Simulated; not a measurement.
All-electron atom: the plutonium ion Pu67+ in [Ar] 3d9. Calculated with a radial shooting solver on a logarithmic mesh with Libxc functionals: scalar-relativistic Kohn-Sham, SCAN, spin-polarised, spherical densities, finite nucleus; open shells are filled with parallel spins first (spin-orbit coupling, left out, can overturn this in heavy ions); meta-GGA in the generalised Kohn-Sham scheme; Fermi nuclear charge, rms radius 5.8948 fm.

Normalised radial functions P(r) = r R(r), r in bohr:

r,3d down
0.001208,0.0002
0.001535,0.0004
0.001936,0.0007
0.002442,0.0013
0.003104,0.0024
0.003914,0.0044
0.004936,0.0081
0.006225,0.0148
0.007914,0.0275
0.009981,0.0496
0.01259,0.0882
0.01587,0.1543
0.02018,0.2688
0.02545,0.4467
0.03209,0.7155
0.04047,1.0940
0.05145,1.5972
0.06489,2.1411
0.08183,2.6232
0.104,2.8798
0.1312,2.7405
0.1654,2.1968
0.2086,1.4212
0.2652,0.6813
0.3345,0.2362
0.4218,0.0530
0.532,0.0069
0.6763,0.0004
0.8529,0.0000

3d down: eigenvalue -8014.5 eV, 0 radial nodes, <r> = 0.129 bohr, 90 % of the charge inside 0.198 bohr.

Empty levels of this run are not shown, since the potential may be unsettled where no density lies.

Time and hardware: the calculation behind this needed 0.15 s of wall time on one thread (processor not recorded).
